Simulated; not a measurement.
Removal energies from the curium ion Cm4+, [Rn] 5f6, by Delta-SCF beside the eigenvalue of the level emptied. Method: non-relativistic Kohn-Sham, PBE, spin-polarised, spherical densities, point nucleus; computed with a radial shooting solver on a logarithmic mesh with Libxc functionals. Open shells are filled with parallel spins first.

removed from,final configuration,Delta-SCF (eV),-eigenvalue (eV)
5f,[Rn] 5f5,64.593,55.944
6p,[Hg] 5f6 6p5,65.168,59.080
6s,[Xe] 4f14 5d10 5f6 6s1 6p6,81.640,75.080
5d,[Xe] 4f14 5d9 5f6 6s2 6p6,174.88,164.91

Time and hardware: 5 timed runs behind this took 0.2 to 0.25 s of wall time each (median 0.2 s), on one thread (processor not recorded).
